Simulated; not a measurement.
## Nudged elastic band run: CH5NSi2

Input:

```yaml
crystal:
  periodic: [false, false, false]
  atoms:
    - { symbol: "N", position_ang: [3.082666, -1.428467, 0.249324] }
    - { symbol: Si, position_ang: [1.879105, -0.469715, -0.036394] }
    - { symbol: C, position_ang: [0.395703, 0.612706, -0.342544] }
    - { symbol: Si, position_ang: [-1.254898, -0.135884, 0.236053] }
    - { symbol: H, position_ang: [0.354213, 0.817994, -1.42595] }
    - { symbol: H, position_ang: [0.573432, 1.571415, 0.174089] }
    - { symbol: H, position_ang: [-2.346184, 0.833176, -0.073888] }
    - { symbol: H, position_ang: [-1.491016, -1.418654, -0.485471] }
    - { symbol: H, position_ang: [-1.193021, -0.382569, 1.704782] }
basis:
  gaussian: { orbitals: def2-SVP }
hamiltonian:
  xc: pbe0
  dispersion: d4
neb:
  order_check: false
  images: 9
  f_tol: 0.03
  max_iterations: 54
  final_atoms:
    - { symbol: "N", position_ang: [3.16490126, -0.6291813, 1.08542475] }
    - { symbol: Si, position_ang: [1.91003875, -0.17656336, 0.26690389] }
    - { symbol: C, position_ang: [0.36515725, 0.32831493, -0.64054886] }
    - { symbol: Si, position_ang: [-1.25129886, -0.11264829, 0.26119263] }
    - { symbol: H, position_ang: [0.38680646, -0.15996042, -1.62988307] }
    - { symbol: H, position_ang: [0.41721378, 1.41844818, -0.803518] }
    - { symbol: H, position_ang: [-1.27636367, 0.57246601, 1.58470189] }
    - { symbol: H, position_ang: [-2.3975208, 0.34861507, -0.57533918] }
    - { symbol: H, position_ang: [-1.31893416, -1.58948883, 0.45106695] }
  initial_path:
    images:
      - { positions_ang: [[3.082666, -1.428467, 0.249324], [1.879105, -0.469715, -0.036394], [0.395703, 0.612706, -0.342544], [-1.254898, -0.135884, 0.236053], [0.354213, 0.817994, -1.42595], [0.573432, 1.571415, 0.174089], [-2.346184, 0.833176, -0.073888], [-1.491016, -1.418654, -0.485471], [-1.193021, -0.382569, 1.704782]] }
      - { positions_ang: [[3.05412521, -1.46036319, 0.05518553], [1.86324847, -0.49109997, -0.10884075], [0.40739187, 0.6242152, -0.27719344], [-1.25822432, -0.1365743, 0.23230037], [0.36323168, 0.9358922, -1.3058719], [0.60217054, 1.50203917, 0.31785443], [-2.26597149, 0.6263305, -0.27545108], [-1.40593502, -1.43123447, -0.23467418], [-1.36003695, -0.16920314, 1.59669202]] }
      - { positions_ang: [[3.02558442, -1.49225939, -0.13895294], [1.84739193, -0.51248493, -0.18128749], [0.41908075, 0.63572439, -0.21184288], [-1.26155063, -0.1372646, 0.22854773], [0.37225037, 1.0537904, -1.18579379], [0.63090909, 1.43266334, 0.46161985], [-2.18575898, 0.41948499, -0.47701417], [-1.32085404, -1.44381494, 0.01612264], [-1.5270529, 0.04416273, 1.48860205]] }
      - { positions_ang: [[2.99704363, -1.52415558, -0.33309141], [1.8315354, -0.5338699, -0.25373424], [0.43076962, 0.64723359, -0.14649232], [-1.26487695, -0.1379549, 0.2247951], [0.38126905, 1.1716886, -1.06571569], [0.65964763, 1.36328752, 0.60538528], [-2.10554648, 0.21263949, -0.67857725], [-1.23577306, -1.45639541, 0.26691947], [-1.69406886, 0.25752859, 1.38051207]] }
      - { positions_ang: [[2.96850284, -1.55605177, -0.52722988], [1.81567887, -0.55525486, -0.32618098], [0.4424585, 0.65874278, -0.08114176], [-1.26820327, -0.1386452, 0.22104246], [0.39028773, 1.2895868, -0.94563759], [0.68838618, 1.29391169, 0.74915071], [-2.02533397, 0.00579399, -0.88014034], [-1.15069207, -1.46897587, 0.51771629], [-1.86108481, 0.47089445, 1.27242209]] }
      - { positions_ang: [[2.93996206, -1.58794797, -0.72136835], [1.79982233, -0.57663983, -0.39862773], [0.45414737, 0.67025198, -0.01579121], [-1.27152959, -0.1393355, 0.21728983], [0.39930642, 1.407485, -0.82555948], [0.71712472, 1.22453586, 0.89291614], [-1.94512146, -0.20105152, -1.08170342], [-1.06561109, -1.48155634, 0.76851311], [-2.02810076, 0.68426032, 1.16433212]] }
      - { positions_ang: [[2.9849499, -1.39619463, -0.36000973], [1.82186562, -0.49662454, -0.26552141], [0.43634935, 0.60186457, -0.14074274], [-1.26748344, -0.13399806, 0.22607039], [0.39680643, 1.09399592, -0.9864242], [0.65714253, 1.26331832, 0.55362931], [-1.8113699, -0.04634801, -0.54842236], [-1.33199303, -1.11552206, 0.49974265], [-1.88626744, 0.22951049, 1.02167908]] }
      - { positions_ang: [[3.02993774, -1.2044413, 0.00134889], [1.8439089, -0.41660924, -0.13241508], [0.41855132, 0.53347716, -0.26569427], [-1.2634373, -0.12866062, 0.23485095], [0.39430643, 0.78050683, -1.14728892], [0.59716034, 1.30210079, 0.21434248], [-1.67761834, 0.1083555, -0.0151413], [-1.59837498, -0.74948778, 0.23097219], [-1.74443412, -0.22523934, 0.87902605]] }
      - { positions_ang: [[3.07492558, -1.01268797, 0.36270751], [1.86595218, -0.33659395, 0.00069124], [0.4007533, 0.46508975, -0.3906458], [-1.25939115, -0.12332317, 0.24363151], [0.39180644, 0.46701775, -1.30815364], [0.53717815, 1.34088325, -0.12494435], [-1.54386679, 0.263059, 0.51813976], [-1.86475692, -0.3834535, -0.03779826], [-1.6026008, -0.67998917, 0.73637302]] }
      - { positions_ang: [[3.11991342, -0.82093464, 0.72406613], [1.88799547, -0.25657865, 0.13379756], [0.38295527, 0.39670234, -0.51559733], [-1.25534501, -0.11798573, 0.25241207], [0.38930645, 0.15352867, -1.46901835], [0.47719597, 1.37966572, -0.46423118], [-1.41011523, 0.41776251, 1.05142083], [-2.13113886, -0.01741921, -0.30656872], [-1.46076748, -1.134739, 0.59371998]] }
      - { positions_ang: [[3.16490126, -0.6291813, 1.08542475], [1.91003875, -0.17656336, 0.26690389], [0.36515725, 0.32831493, -0.64054886], [-1.25129886, -0.11264829, 0.26119263], [0.38680646, -0.15996042, -1.62988307], [0.41721378, 1.41844818, -0.803518], [-1.27636367, 0.57246601, 1.58470189], [-2.3975208, 0.34861507, -0.57533918], [-1.31893416, -1.58948883, 0.45106695]] }
```

Run as:

```bash
$ dft run input.yaml --threads 1 --pin off --max-ram 2048MiB --backend cpu --events-out ev --progress --plain --runs-dir out
```

Output, in part (warnings, iteration lines, the closing report on the highest movable image, with atoms numbered from 0):

```
NEB end point (image 0): max|allowed force component| = 8.217e-3 eV/Å (the criterion of neb.relax_end_points is 1.000e-2)
NEB end point (image 10): max|allowed force component| = 1.782e-3 eV/Å (the criterion of neb.relax_end_points is 1.000e-2)
NEB iter   1: max|band force component| = 2.668e2 eV/Å  barrier→ = 93.2487 eV  barrier← = 93.2487 eV  Δτ_max = 0.2000 Å  (299 SCF iters)
NEB iter   2: max|band force component| = 1.423e2 eV/Å  barrier→ = 49.0225 eV  barrier← = 49.0225 eV  Δτ_max = 0.2000 Å  (261 SCF iters)
NEB iter   3: max|band force component| = 6.703e1 eV/Å  barrier→ = 22.1336 eV  barrier← = 22.1336 eV  Δτ_max = 0.1980 Å  (255 SCF iters)
NEB iter   4: max|band force component| = 3.061e1 eV/Å  barrier→ = 10.3988 eV  barrier← = 10.3988 eV  Δτ_max = 0.1979 Å  (257 SCF iters)
NEB iter   5: max|band force component| = 1.241e1 eV/Å  barrier→ = 4.4827 eV  barrier← = 4.4827 eV  Δτ_max = 0.1987 Å  (249 SCF iters)
NEB iter   6: max|band force component| = 5.779e0 eV/Å  barrier→ = 1.7813 eV  barrier← = 1.7813 eV  Δτ_max = 0.1998 Å  (249 SCF iters)
NEB iter   7: max|band force component| = 5.145e0 eV/Å  barrier→ = 1.4471 eV  barrier← = 1.4471 eV  Δτ_max = 0.2000 Å  (248 SCF iters)
NEB iter   8: max|band force component| = 3.117e0 eV/Å  barrier→ = 0.6190 eV  barrier← = 0.6190 eV  Δτ_max = 0.2000 Å  (248 SCF iters)
NEB iter   9: max|band force component| = 2.050e0 eV/Å  barrier→ = 0.6753 eV  barrier← = 0.6753 eV  Δτ_max = 0.1012 Å  (249 SCF iters)
NEB iter  10: max|band force component| = 1.077e0 eV/Å  barrier→ = 0.2217 eV  barrier← = 0.2217 eV  Δτ_max = 0.2000 Å  (232 SCF iters)
NEB iter  11: max|band force component| = 1.100e0 eV/Å  barrier→ = 0.1227 eV  barrier← = 0.1227 eV  Δτ_max = 0.1999 Å  (253 SCF iters)
NEB iter  12: max|band force component| = 8.911e-1 eV/Å  barrier→ = 0.1047 eV  barrier← = 0.1047 eV  Δτ_max = 0.1999 Å  (251 SCF iters)
NEB iter  13: max|band force component| = 5.611e-1 eV/Å  barrier→ = 0.1090 eV  barrier← = 0.1090 eV  Δτ_max = 0.1987 Å  (248 SCF iters)
NEB iter  14: max|band force component| = 2.375e-1 eV/Å  barrier→ = 0.0733 eV  barrier← = 0.0733 eV  CI = image 5  Δτ_max = 0.0874 Å  (232 SCF iters)
NEB iter  15: max|band force component| = 1.211e-1 eV/Å  barrier→ = 0.0717 eV  barrier← = 0.0717 eV  CI = image 5  Δτ_max = 0.0311 Å  (233 SCF iters)
NEB iter  16: max|band force component| = 5.144e-2 eV/Å  barrier→ = 0.0718 eV  barrier← = 0.0718 eV  CI = image 5  Δτ_max = 0.0115 Å  (226 SCF iters)
NEB iter  17: max|band force component| = 3.849e-2 eV/Å  barrier→ = 0.0716 eV  barrier← = 0.0716 eV  CI = image 5  Δτ_max = 0.0144 Å  (221 SCF iters)
NEB iter  18: max|band force component| = 4.708e-2 eV/Å  barrier→ = 0.0715 eV  barrier← = 0.0715 eV  CI = image 5  Δτ_max = 0.0072 Å  (226 SCF iters)
NEB iter  19: max|band force component| = 4.442e-2 eV/Å  barrier→ = 0.0715 eV  barrier← = 0.0715 eV  CI = image 5  Δτ_max = 0.0072 Å  (211 SCF iters)
NEB iter  20: max|band force component| = 2.400e-2 eV/Å  barrier→ = 0.0714 eV  barrier← = 0.0714 eV  CI = image 5  Δτ_max = 0.0000 Å  (471 SCF iters)
Total energy: -18343.70246696 eV, -674.1186318526 hartree
Atom 0 at     3.176380    -0.956446     0.843840 Å, force     0.001406    -0.004660     0.003985 eV/Å
Atom 1 at     1.910634    -0.328990     0.170570 Å, force     0.004883     0.007131    -0.006437 eV/Å
Atom 2 at     0.374155     0.395884    -0.589046 Å, force     0.000403    -0.004254    -0.000655 eV/Å
Atom 3 at    -1.259481    -0.080036     0.286769 Å, force     0.004210     0.007529    -0.004063 eV/Å
Atom 4 at     0.347312     0.070349    -1.642496 Å, force     0.001251    -0.000816     0.000613 eV/Å
Atom 5 at     0.497989     1.491778    -0.588935 Å, force    -0.000100     0.001800    -0.000200 eV/Å
Atom 6 at    -1.922806     1.166728     0.765094 Å, force    -0.003563    -0.005446     0.002072 eV/Å
Atom 7 at    -2.137476    -0.782548    -0.692354 Å, force    -0.002416    -0.000325     0.004852 eV/Å
Atom 8 at    -0.986707    -0.976718     1.446559 Å, force    -0.006073    -0.000960    -0.000167 eV/Å
Dipole moment:    -1.014722     0.494541    -0.526551 e Å
```

The run converged. A vibrational analysis at the climbing image gives one clearly imaginary mode, 131i cm⁻¹: a first-order saddle point.

Final band (atoms are numbered from 1 in the order of the input):

| image | path coordinate (Å) | energy (kcal/mol) | dihedral Si2–C3–Si4–H9 (°) |
| --- | --- | --- | --- |
| 0 | 0.00 | 0.0 | 60 |
| 1 | 0.41 | 0.2 | 48 |
| 2 | 0.83 | 0.6 | 36 |
| 3 | 1.24 | 1.1 | 24 |
| 4 | 1.65 | 1.5 | 12 |
| 5 | 2.06 | 1.6 | 0 |
| 6 | 2.47 | 1.5 | -13 |
| 7 | 2.88 | 1.1 | -25 |
| 8 | 3.28 | 0.5 | -37 |
| 9 | 3.69 | 0.2 | -48 |
| 10 | 4.10 | 0.0 | -60 |

Run time: 9.4 min on 1 thread of Arm Neoverse V2 (shared host), peak memory 0.17 GiB.
